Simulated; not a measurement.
Consider the formal exchange of groups at a B–N bond: `NB1CS1` + `[CH3][GaH2]` → `[CH3][GaH][B]1CS1` + NH₃.

Calculated with an electronic-structure code (gas phase, PBE0-D4/def2-TZVP geometries, no zero-point term in ΔE). CCSD(T)/CBS adds triple-zeta CCSD(T) − MP2 to the extrapolated MP2 energy (def2 sets, frozen cores). This one scheme is used for every species. Functionals use def2-TZVPP. For Ga outer-core shells are correlated without core-valence functions, which leaves a few kJ/mol of doubt a bond. Scalar relativity is left out up to krypton. One conformer a species, not always the lowest.

`NB1CS1`:

Cartesian coordinates in Å:
```
N 0.826 -1.215 0.344
B 0.096 -0.045 0.299
C -0.703 0.935 -0.562
S -0.516 1.305 1.262
H 1.237 -1.571 1.190
H 0.990 -1.783 -0.468
H -0.205 1.655 -1.206
H -1.725 0.720 -0.860
```

`[CH3][GaH2]`:

Cartesian coordinates in Å:
```
C -0.401 0.784 0.207
Ga 0.493 -0.904 -0.260
H -1.075 0.605 1.052
H 0.305 1.561 0.504
H -1.015 1.150 -0.618
H -0.268 -1.992 -1.106
H 1.961 -1.205 0.220
```

`[CH3][GaH][B]1CS1`:

```xyz
11

C    -1.241    0.375   -1.927
Ga   -0.470   -0.856   -0.597
B     0.395   -0.201    1.148
C     1.627    0.268    1.957
S     0.005    0.203    2.814
H    -1.262    1.411   -1.589
H    -2.258    0.064   -2.181
H    -0.654    0.323   -2.849
H    -0.530   -2.401   -0.907
H     2.359   -0.452    2.312
H     2.030    1.267    1.819
```

NH₃:

Cartesian coordinates in Å:
```
N -0.038 -0.234 0.152
H -0.890 0.056 -0.313
H 0.264 0.541 0.728
H 0.664 -0.362 -0.567
```

```json
{"level": "r2SCAN-D4", "ΔE (kJ/mol)": "94.6", "difference from CCSD(T)/CBS": "10.7"}
{"level": "B97M-V", "ΔE (kJ/mol)": "102.5", "difference from CCSD(T)/CBS": "18.6"}
{"level": "r2SCAN0-D4", "ΔE (kJ/mol)": "97.8", "difference from CCSD(T)/CBS": "13.9"}
{"level": "r2SCANh", "ΔE (kJ/mol)": "96.8", "difference from CCSD(T)/CBS": "12.9"}
{"level": "RPA@PBE/def2-TZVPP", "ΔE (kJ/mol)": "82.5", "difference from CCSD(T)/CBS": "-1.4"}
{"level": "CCSD(T)/def2-SVP", "ΔE (kJ/mol)": "108.2", "difference from CCSD(T)/CBS": "24.3"}
{"level": "MP2/def2-TZVPP", "ΔE (kJ/mol)": "88.7", "difference from CCSD(T)/CBS": "4.8"}
{"level": "CCSD(T)/def2-TZVPP", "ΔE (kJ/mol)": "86.7", "difference from CCSD(T)/CBS": "2.8"}
{"level": "SCS-MP2/def2-QZVPP", "ΔE (kJ/mol)": "91.1", "difference from CCSD(T)/CBS": "7.2"}
{"level": "MP2/CBS(def2)", "ΔE (kJ/mol)": "86.0", "difference from CCSD(T)/CBS": "2.1"}
{"level": "CCSD(T)/CBS", "ΔE (kJ/mol)": "83.9", "difference from CCSD(T)/CBS": "0"}
```

Largest T1 diagnostic among the species: 0.015.

From BLYP to BHLYP (50 % exact exchange), in def2-TZVPP and without D4, ΔE moves by +9.8 kJ/mol. The D4 term adds −3.3 kJ/mol with B3LYP and −2.1 kJ/mol with PBE0; it sums over pairs of atoms, weighted by their polarisabilities, and B3LYP, whose exchange is more repulsive, gets the larger term. In def2-TZVPP, CCSD(T) changes the Hartree–Fock value by −25.8 kJ/mol (the triples alone add −3.9 kJ/mol) and MP2 changes it by −23.7 kJ/mol.

B3LYP here is the variant with VWN-RPA as its local correlation; programs differ in this.

CCSD(T)/CBS has its own doubt, a few kJ/mol and more with outer-core shells, so smaller differences from it don't rank the levels.

Wall-clock times of runs on species here (4 to 11 atoms): CCSD(T)/def2-SVP single point (4 runs), 0.51 to 4.5 s each on 2 to 4 threads; r2SCAN0-D4/def2-TZVPP single point (4 runs), 0.86 to 5.5 s each on 2 to 4 threads; B97M-V/def2-TZVPP single point (4 runs), 1.2 to 10 s each on 2 to 4 threads; CCSD(T)/def2-QZVPP single point, 10 s on 2 threads; MP2/def2-QZVPP single point (3 runs), 9 to 34 s each on 2 to 4 threads; PBE0-D4/def2-TZVP vibrational analysis (4 runs), 7.5 s to 1.9 min each on 2 to 4 threads. They ran on various AMD EPYC, Arm Neoverse and Intel Xeon processors (where recorded). Some hosts were shared, so the times are rough. The program was a development build.
